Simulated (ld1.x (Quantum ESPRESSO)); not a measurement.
**Building the ultrasoft potential for Sr (LDA (PZ), scalar-relativistic).**

The input file (ld1.x (Quantum ESPRESSO) 7.5):

```
&input
   title='Sr', zed=38., rel=1, dft='PZ', iswitch=3,
   config='[Kr] 4d0 5s2 5p0',
   nld=3, rlderiv=4.35, eminld=-4.0, emaxld=5.0, deld=0.02
 /
 &inputp
   pseudotype=3, tm=.true., lloc=-1, rcloc=2.90,
   nlcc=.false.,
   which_augfun='PSQ', rmatch_augfun_nc=.true.,
   file_pseudopw='Sr.UPF', file_wfcaegen='ae.wfc', file_wfcncgen='nc.wfc', file_beta='beta', file_chi='chi', file_wfcusgen='us.wfc'
 /
6
5S  1  0   2.00   0.00  3.35  4.00  0.0
5S  1  0   0.00   2.20  3.35  4.00  0.0
4P  2  1   6.00   0.00  2.10  2.35  0.0
5P  3  1   0.00   0.00  2.10  2.35  0.0
4D  3  2   0.00   0.00  3.35  3.90  0.0
4D  3  2   0.00   0.30  3.35  3.90  0.0
 &test
   configts(1)='4p6 4d0 5s2 5p0'
 /
```

Command:

```bash
ld1.x < Sr.in > Sr.out
```

Output (shortened: banner, matrices, multipoles, cross overlaps and the repeated all-electron block are left out):

```
[... start of the log left out ...]
       Setting wfc to zero for this iteration
       (This warning will only be printed once per wavefunction)

       Zero norm: self consistency problem; state:  3 (l=  0, j=0.0)

     ------------------- End of pseudopotential generation -------------------

     Computing logarithmic derivative in   4.34351

       Warning: n=2, l=1 expected 0 nodes, found 1
       Setting wfc to zero for this iteration
       (This warning will only be printed once per wavefunction)

       Zero norm: self consistency problem; state:  1 (l=  1, j=0.0)
       Zero norm: self consistency problem; state:  3 (l=  0, j=0.0)
       Zero norm: self consistency problem; state:  3 (l=  0, j=0.0)
       Zero norm: self consistency problem; state:  3 (l=  0, j=0.0)
       Zero norm: self consistency problem; state:  3 (l=  0, j=0.0)
       Zero norm: self consistency problem; state:  3 (l=  0, j=0.0)
       Zero norm: self consistency problem; state:  3 (l=  0, j=0.0)
       Zero norm: self consistency problem; state:  3 (l=  0, j=0.0)
       Zero norm: self consistency problem; state:  3 (l=  0, j=0.0)
       Zero norm: self consistency problem; state:  3 (l=  0, j=0.0)
       Zero norm: self consistency problem; state:  3 (l=  0, j=0.0)
       Zero norm: self consistency problem; state:  3 (l=  0, j=0.0)
       Zero norm: self consistency problem; state:  3 (l=  0, j=0.0)
       Zero norm: self consistency problem; state:  3 (l=  0, j=0.0)
       Zero norm: self consistency problem; state:  3 (l=  0, j=0.0)
       Zero norm: self consistency problem; state:  3 (l=  0, j=0.0)

 %%%%%%%%%%%%%%%%%%%%%%%%%%%%%%%%%%%%%%%%%%%%%%%%%%%%%%%%%%%%%%%%%%%%%%%%%%%%%%
     Error in routine run_pseudo (1):
     Errors in PS-KS equation
 %%%%%%%%%%%%%%%%%%%%%%%%%%%%%%%%%%%%%%%%%%%%%%%%%%%%%%%%%%%%%%%%%%%%%%%%%%%%%%

     stopping ...
```

The run stopped because the pseudo-atom solver did not find the valence states with the expected number of nodes, which is the usual sign of a ghost state.

The run took about 0.57 s on one core of a shared server CPU.
